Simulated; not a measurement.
Values are calculated unless marked as measured or tabulated.
All-electron atom: Sm II in [Xe] 4f6 6s1 (the NIST ground configuration).

Code: a radial shooting solver on a logarithmic mesh with Libxc functionals. Model: scalar-relativistic Kohn-Sham, PBEsol, spin-polarised, spherical densities, finite nucleus; open shells are filled with parallel spins first (spin-orbit coupling, left out, can overturn this in heavy ions); Fermi nuclear charge, rms radius 5.0819 fm.

Energy parts (hartree):
| part | energy |
|---|---|
| total | -10422.8670 |
| kinetic | 11139.1222 |
| electron-nucleus | -25364.2472 |
| Hartree | 4033.9545 |
| exchange-correlation | -231.6964 |

Orbitals (lengths in bohr, moments of r in powers of bohr; r(max) is where P^2 peaks; r(90%) holds 90 % of the orbital's charge):
| orbital | occ. | eigenvalue (hartree) | <r> | r(90%) | r(max) | <r^2> |
|---|---|---|---|---|---|---|
| 1s up | 1 | -1714.636 | 0.02275 | 0.0411 | 0.01450 | 0.0007053 |
| 1s down | 1 | -1714.636 | 0.02275 | 0.0411 | 0.01450 | 0.0007053 |
| 2s up | 1 | -280.3657 | 0.09704 | 0.150 | 0.08218 | 0.01112 |
| 2s down | 1 | -280.3640 | 0.09704 | 0.150 | 0.08218 | 0.01112 |
| 2p up | 3 | -250.1748 | 0.08549 | 0.139 | 0.06636 | 0.008920 |
| 2p down | 3 | -250.1737 | 0.08549 | 0.139 | 0.06636 | 0.008920 |
| 3s up | 1 | -61.59391 | 0.2552 | 0.374 | 0.2338 | 0.07438 |
| 3s down | 1 | -61.52458 | 0.2550 | 0.374 | 0.2337 | 0.07427 |
| 3p up | 3 | -52.15364 | 0.2535 | 0.379 | 0.2291 | 0.07447 |
| 3p down | 3 | -52.08473 | 0.2533 | 0.379 | 0.2290 | 0.07434 |
| 3d up | 5 | -39.35142 | 0.2311 | 0.360 | 0.1877 | 0.06285 |
| 3d down | 5 | -39.29809 | 0.2309 | 0.360 | 0.1876 | 0.06269 |
| 4s up | 1 | -12.45618 | 0.5795 | 0.833 | 0.5396 | 0.3791 |
| 4s down | 1 | -12.28610 | 0.5794 | 0.832 | 0.5394 | 0.3788 |
| 4p up | 3 | -9.35412 | 0.6137 | 0.893 | 0.5632 | 0.4284 |
| 4p down | 3 | -9.18394 | 0.6135 | 0.893 | 0.5629 | 0.4282 |
| 4d up | 5 | -5.00127 | 0.6712 | 1.01 | 0.5878 | 0.5230 |
| 4d down | 5 | -4.83121 | 0.6717 | 1.01 | 0.5874 | 0.5240 |
| 4f up | 6 | -0.36143 | 0.9877 | 1.73 | 0.6138 | 1.330 |
| 4f down | 0 | -0.21371 | 1.072 | 1.94 | 0.6165 | 1.653 |
| 5s up | 1 | -1.85057 | 1.403 | 2.02 | 1.256 | 2.215 |
| 5s down | 1 | -1.74859 | 1.423 | 2.05 | 1.269 | 2.279 |
| 5p up | 3 | -1.10599 | 1.648 | 2.42 | 1.426 | 3.088 |
| 5p down | 3 | -1.02653 | 1.677 | 2.46 | 1.448 | 3.197 |
| 6s up | 1 | -0.32498 | 3.837 | 5.54 | 3.405 | 16.51 |

The highest occupied level is 6s up at -8.843 eV. The density falls to 0.001 e/bohr^3 at r = 4.51 bohr. The spin density at the nucleus is 28.41 e/bohr^3 (1s 0.12, 2s -0.63, 3s -10.74, 4s 0.35, 5s 11.23, 6s 28.08). The electron density at the nucleus is 5.56e+05 e/bohr^3 (large components only). For comparison, the ionisation energy in NIST's Atomic Spectra Database is 11.08 eV (semi-empirical). In exact Kohn-Sham theory the highest level is minus the ionisation energy, but local and semilocal functionals leave it too shallow, through self-interaction and a potential that decays too fast; potentials with the right tail come closer. Spin moment in Bohr magnetons: 7. Summed over all electrons, <r^2> = 57.70 bohr^2, which gives a Langevin (diamagnetic) susceptibility term of -45.7 x 10^-6 cm^3/mol.

The run behind this took 0.34 s on one thread (processor not recorded).
